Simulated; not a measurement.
Gas-phase electronic energies from the program, PBE0-D4/def2-TZVP geometries. CCSD(T)/CBS is the MP2 limit (def2-TZVPP, def2-QZVPP) plus CCSD(T) − MP2 in def2-TZVPP, frozen cores. This one scheme is used for every species. Functionals use def2-TZVPP. B3LYP here is the variant with VWN-RPA as its local correlation; programs differ in this. HSE06 is defined as in plane-wave codes. One conformer a species, not always the lowest.

Consider the ligand exchange at the Al–O bond: `[CH3][Al]([CH3])[OH]` + NH₃ → `[CH3][Al]([CH3])[NH2]` + H₂O.

`[CH3][Al]([CH3])[OH]`:

```xyz
11

C    -1.006   -1.397    0.678
Al   -0.174    0.302    0.228
C     1.234    0.510   -1.111
O    -0.733    1.656    1.099
H    -0.258   -2.160    0.919
H    -1.584   -1.788   -0.166
H    -1.684   -1.306    1.531
H     2.222    0.416   -0.646
H     1.207    1.486   -1.603
H     1.176   -0.260   -1.885
H    -0.399    2.540    0.957
```

NH₃:

Cartesian coordinates in Å:
```
N 0.117 0.256 0.017
H -0.216 -0.065 0.918
H -0.675 0.245 -0.614
H 0.775 -0.436 -0.320
```

`[CH3][Al]([CH3])[NH2]`:

Z-matrix (Å, degrees):
```
C
Al 1 1.954
H 1 1.093 2 112.8
H 1 1.095 2 111.0 3 120.7
H 1 1.095 2 111.3 3 -121.1
C 2 1.954 1 123.5 3 176.1
N 2 1.774 1 118.4 3 -3.4
H 6 1.094 2 111.9 1 33.9
H 6 1.095 2 110.8 1 -84.9
H 6 1.093 2 112.4 1 155.4
H 7 1.007 2 125.0 1 0.9
H 7 1.007 2 125.1 1 -179.5
```

H₂O:

```xyz
3

O    -0.069    0.379   -0.053
H     0.741   -0.029    0.261
H    -0.672   -0.351   -0.208
```

| level | ΔE (kJ/mol) | difference from CCSD(T)/CBS |
| --- | --- | --- |
| LDA (SPW92) | 43.7 | -0.7 |
| PBE-D4 | 45.2 | 0.8 |
| revPBE-D4 | 44.1 | -0.3 |
| BLYP-D4 | 48.2 | 3.8 |
| r2SCAN-D4 | 48.3 | 3.9 |
| B3LYP-D4 | 47.7 | 3.3 |
| r2SCANh-D4 | 47.8 | 3.4 |
| r2SCAN0-D4 | 47.1 | 2.7 |
| BHLYP-D4 | 48.1 | 3.7 |
| CAM-B3LYP-D4 | 48.6 | 4.2 |
| ωB97M-V | 47.1 | 2.7 |
| B2PLYP | 49.7 | 5.3 |
| PBE-QIDH | 46.1 | 1.7 |
| PBE | 46.8 | 2.4 |
| revPBE | 47.6 | 3.2 |
| BLYP | 51.3 | 6.9 |
| r2SCAN | 48.8 | 4.4 |
| PBE0 | 45.9 | 1.5 |
| B3LYP | 50.2 | 5.8 |
| r2SCANh | 48.3 | 3.9 |
| r2SCAN0 | 47.6 | 3.2 |
| HSE06 | 45.7 | 1.3 |
| CAM-B3LYP | 50.1 | 5.7 |
| LC-ωPBE | 46.8 | 2.4 |
| RPA@PBE/def2-TZVPP | 46.4 | 2.0 |
| HF/def2-SVP | 50.0 | 5.6 |
| MP2/def2-SVP | 49.6 | 5.2 |
| CCSD/def2-SVP | 48.7 | 4.3 |
| CCSD(T)/def2-SVP | 48.4 | 4.0 |
| HF/def2-TZVPP | 50.9 | 6.5 |
| MP2/def2-TZVPP | 46.9 | 2.5 |
| SCS-MP2/def2-TZVPP | 48.1 | 3.7 |
| CCSD/def2-TZVPP | 46.9 | 2.5 |
| CCSD(T)/def2-TZVPP | 46.5 | 2.1 |
| HF/def2-QZVPP | 50.5 | 6.1 |
| MP2/def2-QZVPP | 45.6 | 1.2 |
| SCS-MP2/def2-QZVPP | 46.7 | 2.3 |
| HF/CBS(def2) | 50.5 | 6.1 |
| MP2/CBS(def2) | 44.8 | 0.4 |
| CCSD/CBS(def2) | 44.8 | 0.4 |
| CCSD(T)/CBS | 44.4 | 0 |

Largest T1 diagnostic among the species: 0.011.

Leaving LDA and LC-ωPBE aside and taking each functional with its dispersion term where it has one, the values, not all of them listed here, spread over 5.8 kJ/mol, from revPBE-D4 to B97M-V. LDA lies −3.1 kJ/mol from PBE without D4. In def2-TZVPP, CCSD(T) changes the Hartree–Fock value by −4.4 kJ/mol (the triples alone add −0.4 kJ/mol) and MP2 changes it by −4.0 kJ/mol.

CCSD(T)/CBS has its own doubt, a few kJ/mol and more with outer-core shells, so smaller differences from it don't rank the levels.

Wall times of runs on species here (3 to 12 atoms): BLYP-D4/def2-TZVPP single point (4 runs), 0.2 to 4.6 s each on 2 to 4 threads; CAM-B3LYP-D4/def2-TZVPP single point (4 runs), 0.25 to 7.5 s each on 2 to 4 threads; CCSD(T)/def2-SVP single point (4 runs), 0.15 to 7.5 s each on 2 to 4 threads; r2SCAN-D4/def2-TZVPP single point (4 runs), 0.45 to 11 s each on 2 to 4 threads; CCSD(T)/def2-QZVPP single point (2 runs), 1.4 to 10 s each on 2 threads; PBE0-D4/def2-TZVP vibrational analysis (4 runs), 0.8 s to 4.7 min each on 2 to 4 threads. They ran on AMD EPYC 7R13 or Arm Neoverse V1 (where recorded). Some hosts were shared with other jobs. The program was a development build.
